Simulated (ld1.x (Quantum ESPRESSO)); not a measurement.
# Configuration tests for calcium (Ca) (TM)

| Quantity | Value |
| --- | --- |
| Element | calcium |
| Generator | ld1.x (Quantum ESPRESSO) 7.5 |
| Type | norm-conserving Troullier–Martins (Kleinman–Bylander form) |
| Functional | PBE |
| Relativity | scalar-relativistic |
| Frozen core | [Ne] |
| Valence charge | 10 |
| Reference configuration | 3s2 3p6 3d0 4s0.5 4p0 (charge +1.5) |
| Partial waves | 3p (bound): rc 1.80 bohr; 3d (bound, empty): rc 2.65 bohr; 3s (bound): rc 1.65 bohr |
| Local potential | the s channel |
| Core correction | a·sin(br)/r model core, default radius (core density twice the valence density) |

Occupied shells without a wave of their own: 4s. They enter only through the test configuration that unscreens the potential, and ld1.x also counts them in the model core charge.

Energies are relative to the spin-unpolarised reference configuration 3s2 3p6 3d0 4s0.5 4p0; without spin polarisation the order of configurations can differ from experiment. The frozen-core shift is the all-electron ΔE with the core orbitals held at their reference shape minus the fully relaxed ΔE.

ld1.x takes every shell without a wave as core, so the model core holds the 4s electrons as well and exchange and correlation see them twice. This cancels in the reference configuration, but the file is broken for other ones, and its errors say nothing about a proper core correction.

```csv
valence configuration,charge,ΔE all-electron (eV),error AE − PS (meV),frozen-core shift (meV)
3s2 3p6 3d0 4s2 4p0,0,-11.493,+187,-0.1
3s2 3p6 3d0 4s1 4p0,+1,-5.184,+155,-0.1
3s2 3p6 3d0 4s0 4p0,+2,6.637,-274,+0.1
3s2 3p6 3d0 4s0 4p2,0,-6.542,-277,-0.1
3s2 3p6 3d0 4s1.5 4p0,+0.5,-8.989,+209,-0.1
3s2 3p6 3d0 4s0 4p1,+1,-2.136,-157,-0.1
3s2 3p6 3d0 4s1 4p1,0,-9.071,-11,-0.1
```

A variational frozen-core shift is positive and of second order in the change. This column holds negative values, so the frozen-core run of ld1.x carries numerical noise or an error of first order here, and the column gives no more than the rough size of the effect.

The potential misses its own reference levels by up to 0.4 eV.

Time and hardware: the run behind this took 1.8 s on one thread (processor not recorded).
